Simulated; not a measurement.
Results at the PBE0-D4/def2-TZVP geometry: LUMO energy (PBE/def2-TZVPP) -2.69 eV; HOMO–LUMO gap (B3LYP/def2-TZVPP) 4.43 eV; HOMO energy (PBE0/def2-TZVPP) -6.63 eV.

Each molecule was computed in one conformer, which needn't be the lowest.

**Question.** Which molecule gave them?
A. `C[SiH2][Al]([CH3])[Cl]`
B. `O=C1CBC1`
C. `C[SiH2][SiH]1B[SiH2]1`
D. `C=C(C)NC=N`

**Answer.** C. The others give `C=C(C)NC=N`: -0.95, 5.68, -6.07; `C[SiH2][Al]([CH3])[Cl]`: -2.20, 5.43, -7.26; `O=C1CBC1`: -2.78, 4.87, -7.11.

B3LYP here is the variant with VWN-RPA as its local correlation; programs differ in this.

Wall-clock time of a run on species here: PBE0-D4/def2-TZVP vibrational analysis, 2.5 min. It ran on 2 threads of Arm Neoverse V2. Shared host; development build.
